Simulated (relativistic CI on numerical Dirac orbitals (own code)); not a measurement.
**What each ingredient does to the levels of Pa88+**

Base calculation: Dirac-Coulomb-Breit CI, orbitals from a KLI potential per configuration, model QED (radiative potential, 1s self-energy scaled to tabulated hydrogen-like ionisation energies), unscaled Slater integrals.

Configuration list (outside the closed core 1s2): 2s, 2p, 3s, 3p, 3d, 4s, 4p, 4d, 4f, 5s, 5p, 5d, 5f, 5g. Levels of other configurations are missing.

The lowest level and the first level of each name with at least 55 % of one term (blank where a level has no safe partner in the second run):

| Level | Base (eV) | Shift (eV) |
| --- | --- | --- |
| 2s 2S_1/2 | 0.0 | 0.0 |
| 2p 2P°_1/2 | 279.9 | -0.3 |
| 2p 2P°_3/2 | 4244.7 | -0.3 |
| 3s 2S_1/2 | 18279.1 | +0.8 |
| 3p 2P°_1/2 | 18351.8 | +0.9 |
| 3p 2P°_3/2 | 19537.1 | +0.9 |
| 3d 2D_3/2 | 19548.2 | +1.0 |
| 3d 2D_5/2 | 19851.5 | +1.0 |
| 4s 2S_1/2 | 24470.5 | +1.4 |
| 4p 2P°_1/2 | 24499.3 | +1.4 |
| 4p 2P°_3/2 | 24993.7 | +1.4 |
| 4d 2D_3/2 | 24998.5 | +1.4 |
| 4f 2F°_5/2 | 25127.6 | +1.5 |
| 4d 2D_5/2 | 25127.7 | +1.4 |
| 4f 2F°_7/2 | 25189.0 | +1.5 |
| 5s 2S_1/2 | 27257.3 | +1.7 |
| 5p 2P°_1/2 | 27271.4 | +1.7 |
| 5p 2P°_3/2 | 27521.6 | +1.7 |
| 5d 2D_3/2 | 27524.1 | +1.7 |
| 5f 2F°_5/2 | 27590.3 | +1.8 |
| 5d 2D_5/2 | 27590.3 | +1.7 |
| 5g 2G_7/2 | 27621.8 | +1.7 |

At this charge energies of transitions that change n are usually good to better than 1 %, and those within a shell (Δn = 0) to a few per cent.

Q: One thing was changed in a second run, which moved the levels as shown. Which?
A. P86 correlation estimate
B. Breit term removed
C. QED terms removed
D. configuration mixing switched off
E. non-relativistic limit

A: A. P86 correlation estimate. A correlation estimate moves all levels of a configuration together before mixing; mixed levels move by a weighted share.

Cost: of two timed runs behind this, the shorter took 0.62 s of wall time and the longer 0.65 s, on one thread (processor not recorded).
